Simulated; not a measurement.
**Pulling the pair apart**

The pair of Ag⁺ (SMILES [Ag+], atom 1) and C4H4O (SMILES c1ccoc1, atoms 2–10), both closed shells, in one local arrangement (a lower one may exist), relaxed at PBE0-D4/def2-TZVP:

Ag1  (0.110, -2.091, -1.212)
C2  (-0.860, -0.344, -0.002)
C3  (-0.395, 0.889, -0.566)
C4  (0.830, 1.099, -0.033)
O5  (1.178, 0.092, 0.800)
C6  (0.167, -0.787, 0.830)
H7  (-1.872, -0.730, -0.016)
H8  (-0.925, 1.535, -1.247)
H9  (1.561, 1.883, -0.152)
H10  (0.206, -1.546, 1.599)
(Å)

C4H4O is shifted rigidly along the line between the mean atom positions of the two fragments (negative: closer). Counterpoise interaction energies in kJ/mol. Basis: def2-TZVPPD; cores frozen in the correlated methods. Filled d shells of the heavier atoms are correlated. Core potentials replace the inner electrons of the atoms past krypton.

```tsv
shift (Å)	HF	PBE0-D4	r2SCAN-D4
-0.23	-43.5	-164.8	-190.7
0.00	-92.6	-182.1	-203.0
0.12	-101.3	-179.3	-198.0
0.58	-93.0	-144.3	-156.6
2.34	-23.2	-41.9	-58.9
```

(1) What does CCSD(T) give at these shifts? (To be estimated.)

The T1 diagnostic stays at or below 0.014. The restricted Hartree–Fock reference is unstable towards an unrestricted one here.

## Answers

(1) Computed: -132.0, -154.6, -153.1, -118.1, -23.2 kJ/mol. For zero shift, CCSD(T) at an estimated basis limit (MP2 extrapolated from triple and quadruple zeta, plus CCSD(T) − MP2 in triple zeta) gives -169.9 kJ/mol. These are counterpoise interaction energies, counted from the two frozen fragments.

For scale, one of the runs: CCSD(T)/def2-TZVPPD, 312 basis functions, launched by `dft run in.yaml --threads 2 --pin off --events-out ev --progress --plain --max-ram 22528MiB --backend cuda --devices 0, --max-vram 18GiB`. The run took 15 s on 2 CPU threads of an AMD EPYC 7R13 and a share of one NVIDIA H100 (shared host), with 1.5 GiB of host memory at its peak.
